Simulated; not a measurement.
Te20+, configuration [Ar] 3d10 4s2 4p2. Method: non-relativistic Kohn-Sham, LDA (Slater exchange, Perdew-Wang correlation), spin-unpolarised, spherical densities, point nucleus; relativity is left out, which matters for an element this heavy; computed with a radial shooting solver on a logarithmic mesh with Libxc functionals.

Normalised radial functions P(r) = r R(r), r in bohr:

```
   r/bohr * 4p (the largest magnitude, 1.38, reaches the edge; | marks zero)
 0.002015                             *
 0.002582                             *
 0.003309                             *
  0.00424                             *
  0.00539                             *
 0.006908                             |*
 0.008852                             |*
  0.01134                             | *
  0.01442                             | *
  0.01848                             |  *
  0.02368                             |    *
  0.03035                             |      *
  0.03858                             |        *
  0.04943                             |         *
  0.06335                             |          *
  0.08118                             |         *
   0.1032                             |     *
   0.1322                           * |
   0.1695                   *         |
   0.2172             *               |
   0.2783              *              |
   0.3538                        *    |
   0.4533                             |           *
   0.5809                             |                        *
   0.7444                             |                          *
   0.9464                             |                  *
    1.213                             |       *
    1.554                             | *
    1.991                             *
```

4p: eigenvalue -570.69 eV, 2 radial nodes at r = 0.126, 0.381 bohr, <r> = 0.712 bohr, 90 % of the charge inside 1.02 bohr.

Cost: the calculation behind this took 0.07 s of wall time on one thread (processor not recorded).
